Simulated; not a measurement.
One change: `B1C=CC1` becomes `FC1=CCB1`.

PBE0-D4/def2-TZVP geometries, multiplicity 1.

```tsv
property	`B1C=CC1`
HOMO–LUMO gap (B3LYP/def2-TZVPP) / eV	6.87
HOMO energy (ωB97M-V/def2-TZVPP) / eV	-9.95
zero-point energy (PBE0-D4/def2-TZVP) / kJ/mol	186.7
ideal-gas entropy at 298 K and 1 bar (rigid rotor, harmonic PBE0-D4/def2-TZVP) / J/(mol·K)	266
HOMO energy (B3LYP/def2-TZVPP) / eV	-7.51
LUMO energy (PBE0/def2-TZVPP) / eV	-0.40
```

(1) What does the change do to each property? (Estimate.)

Results:

(1) The program gave:
```
                                                                                  property  `FC1=CCB1`  shift
                                                     HOMO–LUMO gap (B3LYP/def2-TZVPP) / eV        6.80  -0.07
                                                     HOMO energy (ωB97M-V/def2-TZVPP) / eV      -10.02  -0.07
                                            zero-point energy (PBE0-D4/def2-TZVP) / kJ/mol       167.8  -18.9
ideal-gas entropy at 298 K and 1 bar (rigid rotor, harmonic PBE0-D4/def2-TZVP) / J/(mol·K)         287     21
                                                       HOMO energy (B3LYP/def2-TZVPP) / eV       -7.60  -0.09
                                                        LUMO energy (PBE0/def2-TZVPP) / eV       -0.55  -0.15
```

With PBE0 the HOMO falls by 0.09 eV and the LUMO falls by 0.15 eV, so the gap narrows by about 0.06 eV. PBE moves the HOMO by -0.07 eV and ωB97M-V by -0.07 eV.

B3LYP here is the variant with VWN-RPA as its local correlation; programs differ in this.

Positive LUMOs are unbound, so they and the gaps depend on the basis.

Wall-clock times of runs on species here (9 atoms): PBE0-D4/def2-TZVPP single point (2 runs), 2.4 to 2.7 s each; B97M-V/def2-TZVPP single point (2 runs), 9 to 9.5 s each; wB97M-V/def2-TZVPP single point (2 runs), 11 to 12 s each; PBE0-D4/def2-TZVP relaxation (2 runs), 23 to 52 s each; PBE0-D4/def2-TZVP vibrational analysis (2 runs), 1.8 to 1.9 min each. They ran on 2 threads of Arm Neoverse V1 or Arm Neoverse V2. The hosts were shared, and the program was a development build.
